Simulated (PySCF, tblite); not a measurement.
Isomers of C8H16N2. Computed with GFN2-xTB (tblite): harmonic, unscaled wavenumbers at the GFN2-xTB geometry, gas phase. The method is semi-empirical: single wavenumbers can be off by several per cent or more. One conformer each.

Electronic energies: PBE0/pcSseg-1 single points on the GFN2-xTB geometries (PySCF, gas phase).

```tsv
SMILES	electronic energy, lowest = 0 (kJ/mol)
CC(C)=N/N=C(/C)C(C)C	32.5
CC/C=N/N=C(CC)CC	56.2
CN1CCC(C(C)(C)C)=N1	0.0
```

Q: How do GFN2-xTB zero-point energies change the relative energies?

A: 
| SMILES | ZPE (kJ/mol) | of it from modes above 1550 cm⁻¹ | electronic (kJ/mol) | with ZPE, lowest = 0 (kJ/mol) | lowest mode (cm⁻¹) | rings |
| --- | --- | --- | --- | --- | --- | --- |
| CN1CCC(C(C)(C)C)=N1 | 602.1 | 297.3 | 0.0 | 0.0 | 22 | 1 |
| CC(C)=N/N=C(/C)C(C)C | 594.1 | 309.7 | 32.5 | 24.5 | 4 | 0 |
| CC/C=N/N=C(CC)CC | 597.4 | 308.3 | 56.2 | 51.5 | 38 | 0 |

The zero-point energies span 8.0 kJ/mol, from `CC(C)=N/N=C(/C)C(C)C` to `CN1CCC(C(C)(C)C)=N1`. The order is unchanged.

Q: And how do the electronic energies of GFN2-xTB itself compare?

A: `CN1CCC(C(C)(C)C)=N1` 0.0; `CC(C)=N/N=C(/C)C(C)C` 48.5; `CC/C=N/N=C(CC)CC` 78.2 kJ/mol, lowest = 0. Against the energies above, taken from the same isomer `CN1CCC(C(C)(C)C)=N1`, the largest difference is 22.0 kJ/mol.

Wall time of the runs with 26 atoms in the input, where recorded: PBE0/pcSseg-1 NMR shielding in PySCF (3 runs), 59 s to 2.8 min each. They ran on one thread of Arm Neoverse V2 (where recorded). The times give a sense of scale. Some hosts were shared with other jobs.
